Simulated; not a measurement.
Reaction (cleavage of the Al–Si bond): `N[SiH2][AlH2]` + `NC(O)=S` → `NC(=S)[O][AlH2]` + `N[SiH3]`

Gas-phase electronic energies from the program, PBE0-D4/def2-TZVP geometries. CCSD(T)/CBS is the MP2 limit (def2-TZVPP, def2-QZVPP) plus CCSD(T) − MP2 in def2-TZVPP, frozen cores. This one scheme is used for every species. Functionals use def2-TZVPP. B3LYP here is the variant with VWN-RPA as its local correlation; programs differ in this. Each species was taken in one conformer, which may not be the lowest.

Problem. Is it downhill or uphill in electronic energy at CCSD(T)/CBS, and by how much? (Best estimate.)

Solution. The calculation gave: Downhill: ΔE = -28.0 kcal/mol.

Problem. What do these levels give: PBE-D4, r2SCAN-D4, B3LYP-D4, ωB97M-V, B2PLYP, PBE0, HF/def2-TZVPP, SCS-MP2/def2-TZVPP, CCSD/def2-TZVPP, MP2/def2-QZVPP, SCS-MP2/def2-QZVPP, MP2/CBS(def2)? (Best estimate.)

Solution. The program gave: PBE-D4 -22.5, r2SCAN-D4 -26.8, B3LYP-D4 -28.5, ωB97M-V -28.3, B2PLYP -29.2, PBE0 -23.1, HF/def2-TZVPP -30.8, SCS-MP2/def2-TZVPP -30.3, CCSD/def2-TZVPP -28.1, MP2/def2-QZVPP -30.3, SCS-MP2/def2-QZVPP -30.6, MP2/CBS(def2) -30.2 kcal/mol.

Largest T1 diagnostic among the species: 0.017.

In def2-TZVPP, CCSD(T) changes the Hartree–Fock value by +3.0 kcal/mol (the triples alone add +0.3 kcal/mol) and MP2 changes it by +0.9 kcal/mol. From PBE to PBE0 (25 % exact exchange), in def2-TZVPP and without D4, ΔE moves by −1.0 kcal/mol.

Wall times of runs on species here (7 to 9 atoms): PBE-D4/def2-TZVPP single point (4 runs), 0.65 to 2.3 s each; r2SCAN-D4/def2-TZVPP single point (4 runs), 1.2 to 4.4 s each; PBE0-D4/def2-TZVP relaxation (4 runs), 4 to 30 s each; PBE0-D4/def2-TZVP vibrational analysis (3 runs), 15 to 78 s each. They ran on 2 to 4 threads of various AMD EPYC and Arm Neoverse processors. The hosts were shared, and the program was a development build.
